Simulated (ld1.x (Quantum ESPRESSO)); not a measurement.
**Building the RRKJ potential for antimony (Sb) (PBE, scalar-relativistic).**

antimony (Sb), norm-conserving RRKJ (Kleinman–Bylander form), made with ld1.x (Quantum ESPRESSO) 7.5 (PBE, scalar-relativistic). Core [Kr], reference 4d10 5s2 5p1 (charge +2). Waves: 5s (bound): rc 1.55 bohr; 5p (bound): rc 1.60 bohr; 4d (bound): rc 1.55 bohr. Local part: all-electron potential smoothed inside 1.30 bohr (lloc = -1). Core correction: Bessel-smoothed model core inside 1.15 bohr. rho0 = 0.005.

All-electron outer shells of the reference configuration (PBE, scalar-relativistic, ld1.x):

```json
{"shell": "4p", "level (eV)": "-120.22", "outermost node (bohr)": "0.39", "outermost maximum (bohr)": "0.76"}
{"shell": "4d", "level (eV)": "-51.86", "outermost node (bohr)": "0.38", "outermost maximum (bohr)": "0.84"}
{"shell": "5s", "level (eV)": "-29.42", "outermost node (bohr)": "0.95", "outermost maximum (bohr)": "1.83"}
{"shell": "5p", "level (eV)": "-20.08", "outermost node (bohr)": "1.03", "outermost maximum (bohr)": "2.16"}
```

Task: Does this generation succeed?

Result: No. ld1.x (Quantum ESPRESSO) 7.5 stopped with "compute_chi: n is too large": the Bessel-function wave could not be built (negative determinant in compute_phi), and the routine for χ then failed on it.

Time and hardware: the calculation behind this lasted 0.1 s of wall time on one thread (processor not recorded).
